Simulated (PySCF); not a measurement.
**Computed properties of Ga(H)2(OH)(SH2) (GaH₅OS), SMILES S.[OH][GaH2] (of its parts, which are bonded in the computed structure), neutral, multiplicity 1**

Ga(H)2(OH)(SH2) (GaH5OS), SMILES S.[OH][GaH2] (of its parts, which are bonded in the computed structure), neutral, multiplicity 1. Geometry: B3LYP-D3(BJ)/def2-SVP. Other conformers were not sampled. All values are computed for the isolated molecule unless a solvent is named; none is compared with measurement here.

**Structure.** All 18 harmonic modes at B3LYP-D3(BJ)/def2-SVP (PySCF) are real, so it is a minimum.

**Vibrations.** The strongest infrared lines (harmonic, unscaled, degenerate partners summed) lie at 1949 cm⁻¹ (165 km/mol, H 99 %), 1974 cm⁻¹ (163 km/mol, H 99 %), 639 cm⁻¹ (160 km/mol, O 55 %, H 29 %, Ga 16 %). The softest mode is at 109 cm⁻¹ and the zero-point energy is 27.9 kcal/mol.

**Electronic structure.** B3LYP/def2-TZVPD (PySCF) places the frontier levels at -7.69 and -0.79 eV, a gap of 6.90 eV, and gives a dipole moment of 1.62 D and a mean polarisability of 62.3 bohr³.

**Excitations.** TDA-M06-2X/def2-SVPD (PySCF) has S1 at 6.37 eV (195 nm, f = 0.015, weak); the most intense of the 10 singlets computed lies at 7.58 eV (f = 0.20). T1 (TDA) is at 6.02 eV, 0.35 eV under S1. No vertical singlet excitation falls in the visible range (under 3.1 eV).

**NMR.** GIAO shifts at HF/pcSseg-1 (PySCF) (non-relativistic, atoms alike by connectivity averaged): ¹H from 1.5 to 4.6 ppm against TMS.
